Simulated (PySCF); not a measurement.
Structure from NMR data

An unknown has the formula C$_{5}$H$_{4}$FN. Its calculated NMR data are:

¹H NMR (400 MHz, computed): δ 8.75 (dd, J = 8.9, 6.3 Hz, 2H), 6.97 (dd, J = 9.1, 6.3 Hz, 2H).

¹³C{¹H} NMR (computed): δ 176.2 (C, d, J = 331.4 Hz), 158.1 (CH, d, J = 3.3 Hz, 2C), 116.0 (CH, d, J = 11.5 Hz, 2C).

Theoretical values (PySCF 2.14.0 with density-fitted response routines): PBE0-D3(BJ)/def2-SVP structure, J couplings at B3LYP/pcJ-1 (spin–dipole term only in couplings to heteroatoms), PBE0/pcSseg-1 with gauge-including orbitals. One conformer, equivalent nuclei averaged, no solvent, no relativistic terms.

Scale: ¹H (σref 31.27) and ¹³C (σref 184.41) vs TMS (reference shieldings calculated alike).

Q: Which candidate is it?
A. Fc1cccnc1
B. Fc1ccncc1
C. Fc1ccccn1

A: B. 

1. The formula gives 4 degrees of unsaturation (1 ring in the answer).
2. 3 carbon signals for 5 carbons: some carbons are equivalent by symmetry or fast rotation.
3. Carbon types of the structure: 1 × C, 4 × CH, which accounts for all hydrogens.
4. δC 176.2: aromatic carbon bearing fluorine; σ withdrawal by the attached heteroatom moves it downfield of the ring CH carbons.
5. δC 158.1: aromatic CH next to a ring nitrogen; the adjacent pyridine-type nitrogen withdraws density from it.
6. δC 116.0: aromatic CH.
7. δH 8.75: hydrogen on an aromatic CH next to a ring nitrogen; ring current plus the neighbouring ring nitrogen.
8. δH 6.97: hydrogen on an aromatic CH; the ring current deshields protons in the ring plane.
9. The protons at 6.97 and 8.75 share a coupling of 6.3 Hz (vicinal, an ortho-type coupling).

The others: Fc1ccccn1 would give 5 carbon signals, not 3; Fc1cccnc1 would give 5 carbon signals, not 3.

Common functionals overestimate the size of one-bond C–F couplings by tens of Hz; these are unscaled. Splittings below 1 Hz are ignored in the labels, and close J values are merged. Couplings among chemically equivalent protons are left out too, so labels in AA′BB′ or AA′XX′ sets are apparent multiplicities. Unscaled 3J(H,H) at this level run about 10 % above measured values. Shifts are as computed. Against solution values, carbons near 30 ppm lie about +2 ppm off and those near 130 ppm about +5 ppm. Of 1211 compounds with measured shifts, 218 miss one by over three times the rms of a fit or turn the order of signals round; such compounds aren't used in these exercises.

Wall-clock times with 11 atoms in the input: PBE0/pcSseg-1 NMR shielding (3 runs), 11 to 18 s each; B3LYP/pcJ-1 indirect spin-spin coupling, 36 s. They ran on one thread (processor not recorded). Each time covers all that its run computed.
